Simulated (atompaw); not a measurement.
## Cutoff test, erbium, PAW (atompaw)

| Property | Result |
| --- | --- |
| Element | erbium |
| Generator | atompaw 4.2.0.5 |
| Type | PAW |
| Functional | PBE |
| Relativity | scalar-relativistic |
| Frozen core | [Kr] 4d10 |
| Valence charge | 22 |
| Reference configuration | 4f12 5s2 5p6 5d0.5 6s1.5 6p0 |
| Partial waves | 5s (bound); 6s (bound); 5p (bound); 6p (bound, empty); 5d (bound); 5d channel at 1 Ry; 4f (bound); 4f channel at 3.95 Ry |
| Local potential | bessel scheme, radius 2.10 bohr |
| Core correction | smooth core density matched at 1.70 bohr |
| Augmentation charge | sinc compensation charge, radius 2.30 bohr; PAW radius 2.70 bohr; waves and projectors: bloechl |

The pseudo-atom Hamiltonian at the reference potential is diagonalised in spherical Bessel functions j_l(qr) that vanish at 20 bohr, with q² up to the cutoff. All-electron valence levels (Ry): 5s -3.7870, 6s -0.2769, 5p -1.9167, 6p -0.0845, 5d -0.0600, 4f -0.2088.

How do the lowest levels (Ry) of each channel move with the cutoff, and are there ghosts?

```
cutoff (Ry)     s #1     s #2     s #3     p #1     p #2     d #1    d #2     f #1  Σ f·Δε (mRy)
          8  -3.7276  -0.2696  -0.0066  -1.8008  -0.0732  -0.0420  0.0511   0.0853        4363.2
         10  -3.7646  -0.2747  -0.0074  -1.8622  -0.0781  -0.0519  0.0486   0.0853        3908.2
         12  -3.7795  -0.2764  -0.0077  -1.8939  -0.0814  -0.0570  0.0475   0.0853        3683.4
         18  -3.7866  -0.2769  -0.0077  -1.9151  -0.0842  -0.0599  0.0469  -0.1108        1186.8
         21  -3.7869  -0.2769  -0.0077  -1.9162  -0.0844  -0.0600  0.0468  -0.1739         421.4
         25  -3.7869  -0.2769  -0.0077  -1.9166  -0.0844  -0.0600  0.0468  -0.2008          96.2
         30  -3.7870  -0.2769  -0.0077  -1.9167  -0.0844  -0.0600  0.0468  -0.2069          23.3
         35  -3.7870  -0.2769  -0.0077  -1.9167  -0.0844  -0.0600  0.0468  -0.2083           5.8
         45  -3.7870  -0.2769  -0.0077  -1.9167  -0.0844  -0.0600  0.0468  -0.2088           0.5
         50  -3.7870  -0.2769  -0.0077  -1.9167  -0.0844  -0.0600  0.0468  -0.2088           0.1
         55  -3.7870  -0.2769  -0.0077  -1.9167  -0.0844  -0.0600  0.0468  -0.2088           0.0
        400  -3.7870  -0.2769  -0.0077  -1.9167  -0.0844  -0.0600  0.0468  -0.2088           0.0
```

Result: no extra level below or beside the all-electron valence levels (s, p, d, f tested); 10 mRy is reached at 35 Ry and 1 mRy at 45 Ry.

The atompaw run behind this took 97 s of wall time on one thread (processor not recorded).
